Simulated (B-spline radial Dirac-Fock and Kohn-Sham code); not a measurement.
# Magnetic form factor of the 5d shell of Fr¹³⁺

System: francium as Fr¹³⁺, [Xe] 4f14 5d6.

These are calculated numbers from a radial atomic solver; the model is Dirac-Fock densities. ⟨j_K⟩ is the integral of the 5d radial density with the spherical Bessel function j_K(4πsr), s = sin θ/λ.

```
s (Å⁻¹)     ⟨j0⟩     ⟨j2⟩    ⟨j4⟩
      0   1.0000   0.0000  0.0000
   0.05   0.9819   0.0072  0.0000
    0.1   0.9293   0.0279  0.0003
   0.15   0.8469   0.0594  0.0014
    0.2   0.7420   0.0976  0.0040
   0.25   0.6232   0.1380  0.0090
    0.3   0.4996   0.1759  0.0168
   0.35   0.3794   0.2074  0.0277
    0.4   0.2694   0.2296  0.0412
   0.45   0.1746   0.2410  0.0567
    0.5   0.0976   0.2415  0.0732
    0.6  -0.0013   0.2140  0.1040
    0.7  -0.0377   0.1625  0.1253
    0.8  -0.0336   0.1047  0.1321
    0.9  -0.0111   0.0543  0.1248
      1   0.0138   0.0183  0.1068
    1.1   0.0326  -0.0025  0.0834
    1.2   0.0425  -0.0105  0.0591
    1.4   0.0403  -0.0041  0.0201
    1.6   0.0243   0.0106  0.0003
```

Radial moments of the shell: ⟨r²⟩ = 0.9904, ⟨r⁴⟩ = 1.409, ⟨r⁶⟩ = 2.684 in powers of bohr.
